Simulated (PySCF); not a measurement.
(H2Al-mu-TeMe)2, C₂H₁₀Al₂Te₂.
Bonds: Al1–Te4, Al1–Te9, Te4–C5, Te4–Al6, Al6–Te9, Te9–C10. Hydrogens: H2, H3 on Al1; H11, H12, H13 on C5; H7, H8 on Al6; H14, H15, H16 on C10.

Theory: PySCF, PBE0-D3(BJ)/def2-SVP geometry optimisation, gas phase, def2 core potentials past Kr.

Question: How far are the bound atoms from Al1?

Answer: 4 atoms: H2 1.589 Å, H3 1.597 Å, Te9 2.703 Å, Te4 2.705 Å. The nearest atom not counted as bound is H11, at 3.26 Å (others tie with it).

Question: List the angles at Al1.

Answer: 
| angle | degrees | distance of the outer atoms (Å) |
| --- | --- | --- |
| H2–Al1–H3 | 126.8 | 2.85 |
| H2–Al1–Te9 | 107.8 | 3.53 |
| H2–Al1–Te4 | 107.7 | 3.53 |
| H3–Al1–Te9 | 105.7 | 3.49 |
| H3–Al1–Te4 | 105.6 | 3.49 |
| Te4–Al1–Te9 | 100.0 | 4.14 |

Question: Describe the arrangement about Al1 in numbers.

Answer: Angles from 100.0° to 126.8°; τ4 = (360° − α − β)/141° = 0.89 with α and β the two widest (0 for a square, 1 for a tetrahedron).

Question: How far are the bound atoms from Te4?

Answer: 3 atoms: C5 2.170 Å, Al6 2.703 Å, Al1 2.705 Å. The nearest atom not counted as bound is H12, at 2.71 Å.

Question: List the angles at Te4.

Answer: 
```csv
angle,degrees,distance of the outer atoms (Å)
Al1–Te4–C5,94.6,3.60
C5–Te4–Al6,94.6,3.60
Al1–Te4–Al6,78.5,3.42
```

Question: What is the shape at Te4?

Answer: Pyramidal: angles 94.6°, 94.6° and 78.5°, sum 267.7°, 1.43 Å off the plane of its three neighbours.

Question: What are the other bond lengths?

Answer: C5–H11 and 5 like bonds 1.097 Å.

Question: Give some angles away from the centre.

Answer: Al1–Te9–Al6 78.5°.

Charge 0, singlet. Not checked by PBE0-D3(BJ)/def2-SVP frequencies.

Time: 5.9 min of wall time; peak memory 0.71 GiB. Hardware: one thread, Arm Neoverse N1 (aarch64), shared host with 64 logical CPUs at a one-minute load of 33. That covers the optimisation of the geometry.

One conformer stands for the species.
